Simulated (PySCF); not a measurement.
A side-by-side comparison of computed properties.

First species: C₄H₃F₅O.
SMILES: `FCC(F)(F)[C@@]1(F)O[C@H]1F`

Second species: C4H3F5O.
InChI=1S/C4H3F5O/c5-3(6)10-2-1-4(7,8)9/h1-3H/b2-1+

Levels: PBE0/def2-SVPD for dipole moment, HOMO energy, LUMO energy, HOMO–LUMO gap, static isotropic polarisability and electronic spatial extent ⟨r²⟩ about the centre of nuclear charge; TDDFT PBE0/def2-SVPD for lowest singlet excitation; TDA PBE0/def2-SVPD for lowest triplet excitation (Tamm–Dancoff); GFN2-xTB for rotational constant A and rotational constant C. Geometries: GFN2-xTB. Each species is one conformer at its optimised geometry, gas phase, non-relativistic unless stated. Electronic properties by PySCF.

The conformers computed, where there is a choice (atom-mapped SMILES and torsion angles):
- `[F:1][CH2:2][C:3]([F:4])([F:5])[C@@:6]1([F:7])[O:8][C@H:9]1[F:10]`: F1–C2–C3–F4 -84°, C2–C3–C6–F7 59°
- `[F:1][CH:2]([F:3])[O:4]/[CH:5]=[CH:6]/[C:7]([F:8])([F:9])[F:10]`: F1–C2–O4–C5 175°, C2–O4–C5–C6 6°, C5–C6–C7–F8 120°

Values for the first species:

| Quantity | Value |
| --- | --- |
| Dipole moment | 1.79 D |
| HOMO energy | -9.47 eV |
| LUMO energy | 0.46 eV |
| HOMO–LUMO gap | 9.93 eV |
| Lowest singlet excitation | 8.68 eV |
| Lowest triplet excitation (Tamm–Dancoff) | 7.93 eV |
| Static isotropic polarisability | 53.5 au |
| Electronic spatial extent ⟨r²⟩ about the centre of nuclear charge | 1156 bohr² |
| Rotational constant A | 1.614 GHz |
| Rotational constant C | 1.149 GHz |

(1) Estimate the same properties for the second species, and the change in each.

Results:

(1) 
```
                                                         property       first      second  second less first
                                                    dipole moment      1.79 D      1.47 D            -0.32 D
                                                      HOMO energy    -9.47 eV    -8.50 eV           +0.97 eV
                                                      LUMO energy     0.46 eV    -0.88 eV           -1.34 eV
                                                    HOMO–LUMO gap     9.93 eV     7.62 eV           -2.31 eV
                                        lowest singlet excitation     8.68 eV     7.20 eV           -1.48 eV
                         lowest triplet excitation (Tamm–Dancoff)     7.93 eV     4.41 eV           -3.52 eV
                                  static isotropic polarisability     53.5 au     58.1 au            +4.6 au
electronic spatial extent ⟨r²⟩ about the centre of nuclear charge  1156 bohr²  1891 bohr²         +735 bohr²
                                            rotational constant A   1.614 GHz   3.240 GHz         +1.626 GHz
                                            rotational constant C   1.149 GHz   0.524 GHz         -0.625 GHz
```

On the first: The principal polarisabilities are 49.8, 51.4 and 59.4 au; their mean is the isotropic value. The vertical singlet–triplet gap S1 − T1 is 0.75 eV (TDDFT singlet less Tamm–Dancoff triplet; S1: HOMO→LUMO, weight 0.71; T1: HOMO→LUMO, weight 0.57).

On the second: The vertical singlet–triplet gap S1 − T1 is 2.79 eV (TDDFT singlet less Tamm–Dancoff triplet; S1: HOMO→LUMO, weight 0.94; T1: HOMO→LUMO, weight 0.96). A dipole of 1.47 D is allowed in C1, and pure rotational transitions are dipole-allowed.

Of two timed runs behind this (TDDFT PBE0/def2-SVPD; inputs of 13 atoms), the shorter took 1.8 min of wall time and the longer 2.1 min, on one thread of Arm Neoverse N1. The hosts were shared with other jobs.
